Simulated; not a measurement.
Input (PBE0/def2-SVP):

Input:
```yaml
crystal:
  periodic: [false, false, false]
  atoms:
    - {symbol: Cs, position_ang: [-0.00000000, -0.00000000, -0.98648077]}
    - {symbol: Cl, position_ang: [0.00000000, 0.00000000, 3.19155545]}
basis:
  gaussian:
    orbitals: def2-SVP
hamiltonian:
  xc: {name: PBE0}
total_charge: 1
magnetization: {spin_polarized: true, initial_magnetization: 1}
```

Output:

```
WARN dft: RAYON_NUM_THREADS=1 ignored (pool sized by the plan → 1); use --threads N
Functional definition: PBE0
integrals: 0.02 GiB planned
382 factors; integrals over basis functions are off by at most 4.2e-4 eV
mean field: 0.15 GiB planned
mean field evaluation 1: about -13035.9580 eV, gradient 3.7e1 eV
mean field evaluation 2: about -12852.3675 eV, gradient 6.9e1 eV
mean field evaluation 4: about -13054.6391 eV, gradient 1.7e1 eV
mean field evaluation 8: about -13057.1693 eV, gradient 5.1e-2 eV
mean field evaluation 16: about -13057.1723 eV, gradient 2.0e-5 eV
mean field evaluation 32: about -13057.0335 eV, gradient 3.0e0 eV
mean field -13057.17225076 eV, -479.8422297462 hartree, gradient 1.7e-6 eV, S^2 0.752356; 1 other end points of the search recorded, 0 dependent functions left out
reference -13057.17231302 eV, -479.8422320342 hartree; 13, 12 occupied and 29, 30 virtual orbitals, 382 factors
Total energy: -13057.17231302 eV, -479.8422320342 hartree
```
